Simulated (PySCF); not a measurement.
PySCF input file for C₂H₆GeN₂, SMILES [NH2][Ge@H]1[CH]=N[CH2]1, PBE/def2-TZVP. The structure is a stationary point at TPSSh-D3(BJ)/def2-SVP. The structure was generated by enumeration; whether it is a known compound was not checked. One conformer was computed; it need not be the lowest.

```python
import numpy as np
from pyscf import gto, scf, dft, lo
from pyscf.data import radii
from pyscf.prop.polarizability import rks as pol

mol = gto.M(
    atom='''
    N     1.91053913    0.00605129    0.80019647
    Ge    0.41081881   -0.20986878   -0.23742097
    C    -1.30683392   -0.71204302    0.61290966
    N    -1.98596774    0.30052375    0.20252101
    C    -1.03745649    1.17192736   -0.52588986
    H     2.78465042    0.15592096    0.29742448
    H     1.84162041    0.67118684    1.56926606
    H     0.89300161   -1.02210186   -1.46116359
    H    -1.77368143   -1.51318234    1.20555377
    H    -0.91524236    2.13500366   -0.00328879
    H    -1.38280778    1.38364217   -1.55146181
    ''',
    basis='def2-TZVP',
    charge=0,
    spin=0,
    max_memory=1600,
    verbose=4,
)
mf = dft.RKS(mol, xc='pbe').density_fit(auxbasis='def2-universal-jkfit')
mf.grids.level = 3
mf.conv_tol = 1e-10
mf.max_cycle = 100
mf.kernel()
mf.analyze()

# [left out here: the lines that compute and print the populations, bond orders and multipoles]
```

It prints:

```
PySCF version 2.14.0

[INPUT] verbose = 4
[INPUT] num. atoms = 11
[INPUT] num. electrons = 64
[INPUT] charge = 0
[INPUT] spin (= nelec alpha-beta = 2S) = 0
[INPUT] symmetry False subgroup None
[INPUT] Mole.unit = angstrom
[INPUT] Symbol           X                Y                Z      unit          X                Y                Z       unit  Magmom
[INPUT]  1 N      1.910539130000   0.006051290000   0.800196470000 AA    3.610395705965   0.011435280800   1.512152174144 Bohr   0.0
[INPUT]  2 Ge     0.410818810000  -0.209868780000  -0.237420970000 AA    0.776335037720  -0.396594516297  -0.448660609529 Bohr   0.0
[INPUT]  3 C     -1.306833920000  -0.712043020000   0.612909660000 AA   -2.469558199092  -1.345566296708   1.158231396500 Bohr   0.0
[INPUT]  4 N     -1.985967740000   0.300523750000   0.202521010000 AA   -3.752935120821   0.567907581427   0.382709243370 Bohr   0.0
[INPUT]  5 C     -1.037456490000   1.171927360000  -0.525889860000 AA   -1.960508632253   2.214621748285  -0.993787807086 Bohr   0.0
[INPUT]  6 H      2.784650420000   0.155920960000   0.297424480000 AA    5.262226646455   0.294647911479   0.562050809941 Bohr   0.0
[INPUT]  7 H      1.841620410000   0.671186840000   1.569266060000 AA    3.480158200309   1.268359306012   2.965483069975 Bohr   0.0
[INPUT]  8 H      0.893001610000  -1.022101860000  -1.461163590000 AA    1.687528471696  -1.931492586809  -2.761199008286 Bohr   0.0
[INPUT]  9 H     -1.773681430000  -1.513182340000   1.205553770000 AA   -3.351772134927  -2.859500199128   2.278166453737 Bohr   0.0
[INPUT] 10 H     -0.915242360000   2.135003660000  -0.003288790000 AA   -1.729557398001   4.034572192344  -0.006214912381 Bohr   0.0
[INPUT] 11 H     -1.382807780000   1.383642170000  -1.551461810000 AA   -2.613127987118   2.614704755699  -2.931837913622 Bohr   0.0

nuclear repulsion = 356.20762106764
number of shells = 84
number of NR pGTOs = 332
number of NR cGTOs = 208
basis = def2-TZVP
ecp = {}


[settings echo left out]
[...]
MO #168 energy= 3.43017788233818   occ= 0
MO #169 energy= 3.49188041068946   occ= 0
MO #170 energy= 3.54755448654938   occ= 0
MO #171 energy= 3.63108269758603   occ= 0
MO #172 energy= 3.68378947882047   occ= 0
MO #173 energy= 3.82556290495291   occ= 0
MO #174 energy= 3.98036112696617   occ= 0
MO #175 energy= 3.98610464991828   occ= 0
MO #176 energy= 4.05787758240361   occ= 0
MO #177 energy= 4.07697908326149   occ= 0
MO #178 energy= 4.16934217029166   occ= 0
MO #179 energy= 4.21608401179486   occ= 0
MO #180 energy= 4.26396008634757   occ= 0
MO #181 energy= 4.31080893792262   occ= 0
MO #182 energy= 4.35811350553348   occ= 0
MO #183 energy= 4.41915575919486   occ= 0
MO #184 energy= 4.59119644343291   occ= 0
MO #185 energy= 4.61283567191265   occ= 0
MO #186 energy= 4.6286589221819    occ= 0
MO #187 energy= 4.6559332146282    occ= 0
MO #188 energy= 4.68709035543948   occ= 0
MO #189 energy= 4.71894292617997   occ= 0
MO #190 energy= 4.75511506933157   occ= 0
MO #191 energy= 4.81674874592402   occ= 0
MO #192 energy= 4.88547310443625   occ= 0
MO #193 energy= 4.91794475827077   occ= 0
MO #194 energy= 4.94455159602295   occ= 0
MO #195 energy= 4.9548027638818    occ= 0
MO #196 energy= 5.04834450087979   occ= 0
MO #197 energy= 5.15902391762259   occ= 0
MO #198 energy= 5.20594520258583   occ= 0
MO #199 energy= 5.2907246930401    occ= 0
MO #200 energy= 5.3218458515106    occ= 0
MO #201 energy= 5.45229884148418   occ= 0
MO #202 energy= 5.54145263615019   occ= 0
MO #203 energy= 5.55707343581304   occ= 0
MO #204 energy= 6.3438624942001    occ= 0
MO #205 energy= 21.9326844167549   occ= 0
MO #206 energy= 22.1588944675951   occ= 0
MO #207 energy= 31.4128890554447   occ= 0
MO #208 energy= 31.844796918851    occ= 0
 ** Mulliken pop on meta-lowdin orthogonal AOs  **
 ** Mulliken pop  **
pop of  0 N 1s            1.99989
pop of  0 N 2s            1.37440
pop of  0 N 3s            0.00261
pop of  0 N 4s            0.00169
pop of  0 N 5s            0.00011
pop of  0 N 2px           1.27599
pop of  0 N 2py           1.62885
pop of  0 N 2pz           1.34478
pop of  0 N 3px           0.00216
pop of  0 N 3py           0.01898
pop of  0 N 3pz           0.00708
pop of  0 N 4px           0.00048
pop of  0 N 4py           0.00112
pop of  0 N 4pz           0.00063
pop of  0 N 3dxy          0.00085
pop of  0 N 3dyz          0.00246
pop of  0 N 3dz^2         0.00030
pop of  0 N 3dxz          0.00119
pop of  0 N 3dx2-y2       0.00195
pop of  0 N 4dxy          0.00005
pop of  0 N 4dyz          0.00010
pop of  0 N 4dz^2         0.00014
pop of  0 N 4dxz          0.00006
pop of  0 N 4dx2-y2       0.00022
pop of  0 N 4f-3          0.00009
pop of  0 N 4f-2          0.00011
pop of  0 N 4f-1          0.00030
pop of  0 N 4f+0          0.00010
pop of  0 N 4f+1          0.00001
pop of  0 N 4f+2          0.00080
pop of  0 N 4f+3          0.00014
pop of  1 Ge 1s           1.99998
pop of  1 Ge 2s           1.99965
pop of  1 Ge 3s           1.99890
pop of  1 Ge 4s           1.18817
pop of  1 Ge 5s           0.00468
pop of  1 Ge 6s           0.00106
pop of  1 Ge 2px          1.99995
pop of  1 Ge 2py          1.99995
pop of  1 Ge 2pz          1.99995
pop of  1 Ge 3px          1.99976
pop of  1 Ge 3py          1.99979
pop of  1 Ge 3pz          1.99979
pop of  1 Ge 4px          0.65760
pop of  1 Ge 4py          0.76436
pop of  1 Ge 4pz          0.73927
pop of  1 Ge 5px          0.00662
pop of  1 Ge 5py          0.00564
pop of  1 Ge 5pz          0.00684
pop of  1 Ge 6px          0.00016
pop of  1 Ge 6py          0.00016
pop of  1 Ge 6pz          0.00017
pop of  1 Ge 3dxy         1.99892
pop of  1 Ge 3dyz         1.99892
pop of  1 Ge 3dz^2        1.99889
pop of  1 Ge 3dxz         1.99852
pop of  1 Ge 3dx2-y2      1.99875
pop of  1 Ge 4dxy         0.00705
pop of  1 Ge 4dyz         0.00373
pop of  1 Ge 4dz^2        0.00227
pop of  1 Ge 4dxz         0.00429
pop of  1 Ge 4dx2-y2      0.00270
pop of  1 Ge 5dxy         0.00263
pop of  1 Ge 5dyz         0.00177
pop of  1 Ge 5dz^2        0.00114
pop of  1 Ge 5dxz         0.00088
pop of  1 Ge 5dx2-y2      0.00117
pop of  1 Ge 6dxy         0.00070
pop of  1 Ge 6dyz         0.00068
pop of  1 Ge 6dz^2        0.00050
pop of  1 Ge 6dxz         0.00041
pop of  1 Ge 6dx2-y2      0.00053
pop of  1 Ge 4f-3         0.00090
pop of  1 Ge 4f-2         0.00055
pop of  1 Ge 4f-1         0.00026
pop of  1 Ge 4f+0         0.00013
pop of  1 Ge 4f+1         0.00044
pop of  1 Ge 4f+2         0.00058
pop of  1 Ge 4f+3         0.00034
pop of  2 C 1s            1.99986
pop of  2 C 2s            1.11195
pop of  2 C 3s            0.00585
pop of  2 C 4s            0.00137
pop of  2 C 5s            0.00018
pop of  2 C 2px           1.08346
pop of  2 C 2py           0.98636
pop of  2 C 2pz           0.96100
pop of  2 C 3px           0.00599
pop of  2 C 3py           0.00476
pop of  2 C 3pz           0.00268
pop of  2 C 4px           0.00081
pop of  2 C 4py           0.00116
pop of  2 C 4pz           0.00052
pop of  2 C 3dxy          0.00194
pop of  2 C 3dyz          0.00313
pop of  2 C 3dz^2         0.00146
pop of  2 C 3dxz          0.00112
pop of  2 C 3dx2-y2       0.00231
pop of  2 C 4dxy          0.00035
pop of  2 C 4dyz          0.00018
pop of  2 C 4dz^2         0.00013
pop of  2 C 4dxz          0.00025
pop of  2 C 4dx2-y2       0.00017
pop of  2 C 4f-3          0.00008
pop of  2 C 4f-2          0.00050
pop of  2 C 4f-1          0.00036
pop of  2 C 4f+0          0.00054
pop of  2 C 4f+1          0.00011
pop of  2 C 4f+2          0.00034
pop of  2 C 4f+3          0.00047
pop of  3 N 1s            1.99989
pop of  3 N 2s            1.45330
pop of  3 N 3s            0.00953
pop of  3 N 4s            0.00034
pop of  3 N 5s            0.00003
pop of  3 N 2px           1.50605
pop of  3 N 2py           1.12415
pop of  3 N 2pz           1.07717
pop of  3 N 3px           0.00831
pop of  3 N 3py           0.00387
pop of  3 N 3pz           0.00275
pop of  3 N 4px           0.00073
pop of  3 N 4py           0.00019
pop of  3 N 4pz           0.00019
pop of  3 N 3dxy          0.00346
pop of  3 N 3dyz          0.00147
pop of  3 N 3dz^2         0.00171
pop of  3 N 3dxz          0.00291
pop of  3 N 3dx2-y2       0.00229
pop of  3 N 4dxy          0.00012
pop of  3 N 4dyz          0.00018
pop of  3 N 4dz^2         0.00016
pop of  3 N 4dxz          0.00010
pop of  3 N 4dx2-y2       0.00006
pop of  3 N 4f-3          0.00003
pop of  3 N 4f-2          0.00036
pop of  3 N 4f-1          0.00010
pop of  3 N 4f+0          0.00010
pop of  3 N 4f+1          0.00002
pop of  3 N 4f+2          0.00013
pop of  3 N 4f+3          0.00026
pop of  4 C 1s            1.99986
pop of  4 C 2s            1.09478
pop of  4 C 3s            0.00347
pop of  4 C 4s            0.00251
pop of  4 C 5s            0.00028
pop of  4 C 2px           1.04032
pop of  4 C 2py           1.07999
pop of  4 C 2pz           1.08492
pop of  4 C 3px           0.00310
pop of  4 C 3py           0.00325
pop of  4 C 3pz           0.00253
pop of  4 C 4px           0.00052
pop of  4 C 4py           0.00047
pop of  4 C 4pz           0.00050
pop of  4 C 3dxy          0.00123
pop of  4 C 3dyz          0.00169
pop of  4 C 3dz^2         0.00160
pop of  4 C 3dxz          0.00102
pop of  4 C 3dx2-y2       0.00240
pop of  4 C 4dxy          0.00017
pop of  4 C 4dyz          0.00027
pop of  4 C 4dz^2         0.00020
pop of  4 C 4dxz          0.00025
pop of  4 C 4dx2-y2       0.00041
pop of  4 C 4f-3          0.00038
pop of  4 C 4f-2          0.00018
pop of  4 C 4f-1          0.00018
pop of  4 C 4f+0          0.00056
pop of  4 C 4f+1          0.00022
pop of  4 C 4f+2          0.00021
pop of  4 C 4f+3          0.00009
pop of  5 H 1s            0.75679
pop of  5 H 2s            0.00521
pop of  5 H 3s            0.00381
pop of  5 H 2px           0.00064
pop of  5 H 2py           0.00140
pop of  5 H 2pz           0.00067
pop of  6 H 1s            0.75967
pop of  6 H 2s            0.00515
pop of  6 H 3s            0.00380
pop of  6 H 2px           0.00029
pop of  6 H 2py           0.00142
pop of  6 H 2pz           0.00088
pop of  7 H 1s            1.05345
pop of  7 H 2s            0.00329
pop of  7 H 3s            0.00051
pop of  7 H 2px           0.00025
pop of  7 H 2py           0.00062
pop of  7 H 2pz           0.00124
pop of  8 H 1s            0.86777
pop of  8 H 2s            0.00541
pop of  8 H 3s            0.00299
pop of  8 H 2px           0.00035
pop of  8 H 2py           0.00049
pop of  8 H 2pz           0.00034
pop of  9 H 1s            0.86652
pop of  9 H 2s            0.00456
pop of  9 H 3s            0.00255
pop of  9 H 2px           0.00020
pop of  9 H 2py           0.00053
pop of  9 H 2pz           0.00026
pop of  10 H 1s           0.86628
pop of  10 H 2s           0.00451
pop of  10 H 3s           0.00258
pop of  10 H 2px          0.00023
pop of  10 H 2py          0.00016
pop of  10 H 2pz          0.00057
 [note: PySCF takes these on meta-Lowdin orbitals]
 ** Mulliken atomic charges  **
charge of    0N =     -0.66763
charge of    1Ge =      0.59992
charge of    2C =     -0.17940
charge of    3N =     -0.19995
charge of    4C =     -0.32756
charge of    5H =      0.23147
charge of    6H =      0.22879
charge of    7H =     -0.05936
charge of    8H =      0.12265
charge of    9H =      0.12539
charge of   10H =      0.12567
Dipole moment(X, Y, Z, Debye):  2.23355,  0.72774, -0.17299
Mulliken charges [-0.5953  0.3684 -0.2093 -0.0901 -0.2686  0.2299  0.2281 -0.0127  0.1178
  0.114   0.1178] spin [0. 0. 0. 0. 0. 0. 0. 0. 0. 0. 0.]
lowdin charges [-0.348   0.4244 -0.3513  0.0903 -0.4222  0.1514  0.1502 -0.0491  0.1123
  0.1218  0.1202] spin [0. 0. 0. 0. 0. 0. 0. 0. 0. 0. 0.]
meta_lowdin charges [-0.6676  0.5999 -0.1794 -0.2    -0.3276  0.2315  0.2288 -0.0594  0.1227
  0.1254  0.1257] spin [0. 0. 0. 0. 0. 0. 0. 0. 0. 0. 0.]
IAO charges [-0.7765  0.7424 -0.2245 -0.2306 -0.4128  0.2639  0.2615 -0.0837  0.1507
  0.1546  0.155 ] spin [0. 0. 0. 0. 0. 0. 0. 0. 0. 0. 0.]
bond order N1-Ge2: Mayer 1.077, Wiberg (Lowdin) 1.441
bond order Ge2-C3: Mayer 0.894, Wiberg (Lowdin) 1.031
bond order Ge2-N4: Mayer 0.052, Wiberg (Lowdin) 0.355
bond order C3-N4: Mayer 1.949, Wiberg (Lowdin) 2.286
bond order Ge2-C5: Mayer 0.879, Wiberg (Lowdin) 1.009
bond order C3-C5: Mayer -0.009, Wiberg (Lowdin) 0.410
bond order N4-C5: Mayer 1.022, Wiberg (Lowdin) 1.313
bond order N1-H6: Mayer 0.919, Wiberg (Lowdin) 0.970
bond order N1-H7: Mayer 0.917, Wiberg (Lowdin) 0.972
bond order Ge2-H8: Mayer 0.895, Wiberg (Lowdin) 0.897
bond order C3-H9: Mayer 0.929, Wiberg (Lowdin) 0.904
bond order C5-H10: Mayer 0.927, Wiberg (Lowdin) 0.892
bond order C5-H11: Mayer 0.934, Wiberg (Lowdin) 0.899
dipole / D [ 2.2335  0.7277 -0.173 ] traceless quadrupole (Buckingham) / D A [[-4.9064  5.9781  0.1936]
 [ 5.9781  2.5347  0.6946]
 [ 0.1936  0.6946  2.3717]]
ESP charges [-0.912   0.2945  0.2658 -0.4342 -0.1729  0.3683  0.3719 -0.038   0.0155
  0.128   0.1131]
Isotropic polarizability 68.3674393574
Polarizability anisotropy 19.9121621134
```

Self-consistency was reached.

Cost: about 90 core-seconds (a rough figure).
